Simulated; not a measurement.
Relaxation of C2H9FSi2 (intended: SMILES CC[Si@@H](F)[SiH3]; flat 2D drawing with 0.05 A of noise). Method: B3LYP (VWN5)/def2-TZVP, restricted as run.

Input:
```yaml
crystal:
  periodic: [false, false, false]
  atoms:
    - { symbol: C, position_ang: [2.2666, -0.3268, 0.0233] }
    - { symbol: C, position_ang: [0.5318, 0.4127, 0.0604] }
    - { symbol: Si, position_ang: [-1.1165, 1.0353, -0.0522] }
    - { symbol: F, position_ang: [-0.508, 2.7085, -0.0711] }
    - { symbol: Si, position_ang: [-1.77, -0.7779, -0.0023] }
    - { symbol: H, position_ang: [1.7804, -1.3277, -0.0035] }
    - { symbol: H, position_ang: [2.6382, 0.6906, -0.0177] }
    - { symbol: H, position_ang: [3.3176, -0.7833, -0.0894] }
    - { symbol: H, position_ang: [0.2535, -0.8167, 0.0433] }
    - { symbol: H, position_ang: [0.9605, 1.3527, 0.0089] }
    - { symbol: H, position_ang: [-2.4207, 1.5414, 0.0628] }
    - { symbol: H, position_ang: [-0.4945, -1.4021, -0.0006] }
    - { symbol: H, position_ang: [-3.1564, -0.1593, -0.0423] }
    - { symbol: H, position_ang: [-2.2824, -2.1473, 0.0803] }
basis:
  gaussian: { orbitals: def2-TZVP }
hamiltonian:
  xc: b3lyp5
magnetization:
  spin_polarized: false
relax:
  f_tol: 0.004
  max_steps: 150
  escape_saddle: false
```

Output:

```
[...]
relax step  24: F+E_penalty+E_count = -20692.81639476 eV  Δ(F+E_penalty+E_count) = -2.179e-4 eV  max|allowed force component| = 1.437e-2 eV/Å  Δτ_max = 0.0168 Å  (31 SCF iters, accepted)
these checks for a lower state are left out or cut short: starts, cluster_reference, orbital_swaps, neighbouring_geometries, increment
integrals: 0.16 GiB planned
1434 factors; their error is unknown
mean field: 1.37 GiB planned
mean field evaluation 192: about -20692.7704 eV, gradient 9.4e-1 eV
mean field -20692.81662587 eV, -760.4469849057 hartree, gradient 8.9e-6 eV, S^2 0.000000; 0 other end points of the search recorded, 0 dependent functions left out
the calculation of the forces begins
reference -20692.81694068 eV, -760.4469964748 hartree; 29, 29 occupied and 192, 192 virtual orbitals, 1434 factors
relax step  25: F+E_penalty+E_count = -20692.81662587 eV  Δ(F+E_penalty+E_count) = -2.311e-4 eV  max|allowed force component| = 1.836e-2 eV/Å  Δτ_max = 0.0285 Å  (31 SCF iters, accepted)
these checks for a lower state are left out or cut short: starts, cluster_reference, orbital_swaps, neighbouring_geometries, increment
integrals: 0.16 GiB planned
1434 factors; their error is unknown
mean field: 1.37 GiB planned
mean field -20692.81673424 eV, -760.4469888882 hartree, gradient 8.9e-6 eV, S^2 0.000000; 0 other end points of the search recorded, 0 dependent functions left out
the calculation of the forces begins
reference -20692.81704873 eV, -760.4470004458 hartree; 29, 29 occupied and 192, 192 virtual orbitals, 1434 factors
relax step  26: F+E_penalty+E_count = -20692.81673424 eV  Δ(F+E_penalty+E_count) = -1.084e-4 eV  max|allowed force component| = 1.699e-2 eV/Å  Δτ_max = 0.0261 Å  (31 SCF iters, accepted)
these checks for a lower state are left out or cut short: starts, cluster_reference, orbital_swaps, neighbouring_geometries, increment
integrals: 0.16 GiB planned
1434 factors; their error is unknown
mean field: 1.37 GiB planned
mean field -20692.81678249 eV, -760.4469906614 hartree, gradient 8.9e-6 eV, S^2 0.000000; 0 other end points of the search recorded, 0 dependent functions left out
the calculation of the forces begins
reference -20692.81709672 eV, -760.4470022094 hartree; 29, 29 occupied and 192, 192 virtual orbitals, 1434 factors
relax step  27: F+E_penalty+E_count = -20692.81678249 eV  Δ(F+E_penalty+E_count) = -4.825e-5 eV  max|allowed force component| = 1.552e-2 eV/Å  Δτ_max = 0.0231 Å  (31 SCF iters, accepted)
these checks for a lower state are left out or cut short: starts, cluster_reference, orbital_swaps, neighbouring_geometries, increment
integrals: 0.16 GiB planned
1434 factors; their error is unknown
mean field: 1.38 GiB planned
mean field -20692.81683287 eV, -760.4469925130 hartree, gradient 8.9e-6 eV, S^2 0.000000; 0 other end points of the search recorded, 0 dependent functions left out
the calculation of the forces begins
reference -20692.81714703 eV, -760.4470040582 hartree; 29, 29 occupied and 192, 192 virtual orbitals, 1434 factors
relax step  28: F+E_penalty+E_count = -20692.81683287 eV  Δ(F+E_penalty+E_count) = -5.038e-5 eV  max|allowed force component| = 8.938e-3 eV/Å  Δτ_max = 0.0047 Å  (32 SCF iters, accepted)
these checks for a lower state are left out or cut short: starts, cluster_reference, orbital_swaps, neighbouring_geometries, increment
integrals: 0.16 GiB planned
1434 factors; their error is unknown
mean field: 1.38 GiB planned
mean field evaluation 224: about -20692.8169 eV, gradient 4.6e-3 eV
mean field -20692.81686602 eV, -760.4469937313 hartree, gradient 8.9e-6 eV, S^2 0.000000; 0 other end points of the search recorded, 0 dependent functions left out
the calculation of the forces begins
reference -20692.81718006 eV, -760.4470052720 hartree; 29, 29 occupied and 192, 192 virtual orbitals, 1434 factors
relax step  29: F+E_penalty+E_count = -20692.81686602 eV  Δ(F+E_penalty+E_count) = -3.315e-5 eV  max|allowed force component| = 4.448e-3 eV/Å  Δτ_max = 0.0083 Å  (32 SCF iters, accepted)
these checks for a lower state are left out or cut short: starts, cluster_reference, orbital_swaps, neighbouring_geometries, increment
integrals: 0.16 GiB planned
1434 factors; their error is unknown
mean field: 1.38 GiB planned
mean field -20692.81687735 eV, -760.4469941476 hartree, gradient 8.9e-6 eV, S^2 0.000000; 0 other end points of the search recorded, 0 dependent functions left out
the calculation of the forces begins
reference -20692.81719129 eV, -760.4470056845 hartree; 29, 29 occupied and 192, 192 virtual orbitals, 1434 factors
relax step  30: F+E_penalty+E_count = -20692.81687735 eV  Δ(F+E_penalty+E_count) = -1.133e-5 eV  max|allowed force component| = 5.255e-3 eV/Å  Δτ_max = 0.0071 Å  (32 SCF iters, accepted)
these checks for a lower state are left out or cut short: starts, cluster_reference, orbital_swaps, neighbouring_geometries, increment
integrals: 0.16 GiB planned
1434 factors; their error is unknown
mean field: 1.37 GiB planned
mean field -20692.81689049 eV, -760.4469946303 hartree, gradient 8.9e-6 eV, S^2 0.000000; 0 other end points of the search recorded, 0 dependent functions left out
the calculation of the forces begins
reference -20692.81720433 eV, -760.4470061637 hartree; 29, 29 occupied and 192, 192 virtual orbitals, 1434 factors
relax step  31: F+E_penalty+E_count = -20692.81689049 eV  Δ(F+E_penalty+E_count) = -1.314e-5 eV  max|allowed force component| = 4.833e-3 eV/Å  Δτ_max = 0.0066 Å  (32 SCF iters, accepted)
these checks for a lower state are left out or cut short: starts, cluster_reference, orbital_swaps, neighbouring_geometries, increment
integrals: 0.16 GiB planned
1434 factors; their error is unknown
mean field: 1.37 GiB planned
mean field -20692.81690176 eV, -760.4469950446 hartree, gradient 8.9e-6 eV, S^2 0.000000; 0 other end points of the search recorded, 0 dependent functions left out
the calculation of the forces begins
reference -20692.81721551 eV, -760.4470065747 hartree; 29, 29 occupied and 192, 192 virtual orbitals, 1434 factors
relax step  32: F+E_penalty+E_count = -20692.81690176 eV  Δ(F+E_penalty+E_count) = -1.127e-5 eV  max|allowed force component| = 5.169e-3 eV/Å  Δτ_max = 0.0073 Å  (31 SCF iters, accepted)
these checks for a lower state are left out or cut short: starts, cluster_reference, orbital_swaps, neighbouring_geometries, increment
integrals: 0.16 GiB planned
1434 factors; their error is unknown
mean field: 1.37 GiB planned
mean field -20692.81690587 eV, -760.4469951956 hartree, gradient 8.9e-6 eV, S^2 0.000000; 0 other end points of the search recorded, 0 dependent functions left out
the calculation of the forces begins
reference -20692.81721958 eV, -760.4470067243 hartree; 29, 29 occupied and 192, 192 virtual orbitals, 1434 factors
relax step  33: F+E_penalty+E_count = -20692.81690587 eV  Δ(F+E_penalty+E_count) = -4.107e-6 eV  max|allowed force component| = 3.813e-3 eV/Å  Δτ_max = 0.0034 Å  (32 SCF iters, accepted)
integrals: 0.16 GiB planned
1434 factors; their error is unknown
mean field: 1.37 GiB planned
mean field evaluation 256: about -20692.7733 eV, gradient 1.6e-4 eV
mean field -20692.81690587 eV, -760.4469951956 hartree, gradient 8.9e-6 eV, S^2 0.000000; 1 other end points of the search recorded, 0 dependent functions left out
the calculation of the forces begins
reference -20692.81721958 eV, -760.4470067243 hartree; 29, 29 occupied and 192, 192 virtual orbitals, 1434 factors
Total energy: -20692.81721958 eV, -760.4470067243 hartree
Atom 0 at     1.927541    -0.167903     0.208572 Å, force     0.000800    -0.003813     0.002234 eV/Å
Atom 1 at     0.979338     0.716316    -0.616697 Å, force     0.001519     0.002712     0.002328 eV/Å
Atom 2 at    -0.738530     0.895448     0.118076 Å, force     0.000138    -0.001450     0.000077 eV/Å
Atom 3 at    -1.559160     1.975433    -0.766238 Å, force    -0.001357     0.000875    -0.001096 eV/Å
Atom 4 at    -1.992995    -1.102383     0.152291 Å, force    -0.001227    -0.000773    -0.000521 eV/Å
Atom 5 at     1.563170    -1.195201     0.283423 Å, force     0.000613     0.003144    -0.000184 eV/Å
Atom 6 at     2.920569    -0.208383    -0.243716 Å, force    -0.000948     0.000240     0.000144 eV/Å
Atom 7 at     2.047580     0.211683     1.226079 Å, force    -0.000468    -0.000604    -0.002356 eV/Å
Atom 8 at     0.888902     0.328715    -1.636188 Å, force    -0.000770    -0.000715    -0.001179 eV/Å
Atom 9 at     1.394079     1.725794    -0.712606 Å, force    -0.000127    -0.000872    -0.000184 eV/Å
Atom 10 at    -0.636833     1.454808     1.491961 Å, force     0.000190     0.000416     0.000657 eV/Å
Atom 11 at    -1.332756    -2.101470     1.031896 Å, force     0.000014     0.000640    -0.000494 eV/Å
Atom 12 at    -3.359276    -0.850795     0.673682 Å, force     0.001710    -0.000028    -0.000414 eV/Å
Atom 13 at    -2.101528    -1.681962    -1.210635 Å, force    -0.000088     0.000228     0.000988 eV/Å
Dipole moment:     0.318486    -0.169639     0.060044 e Å
```

Vibrations at the relaxed geometry, end of the output:

```
Atom 6 at     2.920569    -0.208383    -0.243716 Å, force    -0.000931     0.000212     0.000165 eV/Å
Atom 7 at     2.047580     0.211683     1.226079 Å, force    -0.000423    -0.000650    -0.002405 eV/Å
Atom 8 at     0.888902     0.328715    -1.636188 Å, force    -0.000743    -0.000717    -0.001200 eV/Å
Atom 9 at     1.394079     1.725794    -0.712606 Å, force    -0.000090    -0.000870    -0.000199 eV/Å
Atom 10 at    -0.636833     1.454808     1.491961 Å, force     0.000252     0.000450     0.000636 eV/Å
Atom 11 at    -1.332756    -2.101470     1.031896 Å, force     0.000028     0.000626    -0.000450 eV/Å
Atom 12 at    -3.359276    -0.850795     0.673682 Å, force     0.001726    -0.000034    -0.000421 eV/Å
Atom 13 at    -2.101528    -1.681962    -1.210635 Å, force    -0.000040     0.000184     0.001074 eV/Å
Dipole moment:     0.318486    -0.169631     0.060041 e Å
Vibrations: 56.71 89.82 113.85 169.69 180.53 224.60 310.43 396.19 488.94 516.13 659.46 695.36 803.26 808.36 851.67 898.31 948.29 949.84 978.72 993.30 1022.58 1259.41 1268.70 1419.25 1455.82 1501.38 1507.53 2193.14 2207.61 2214.59 2222.08 3016.46 3025.98 3051.32 3083.98 3085.33 cm⁻¹, zero-point energy 2.769100 eV
```

Outcome: the intended bonds are there; minimum. Bonds are judged by distance (1.2 times the sum of covalent radii, 1.32 for bridging hydrogen, 1.5 where pieces are held stiffly; atoms across a flat four-ring of two O, N, S or halogen bridges, and doubly bridged s-block atoms, are not joined).
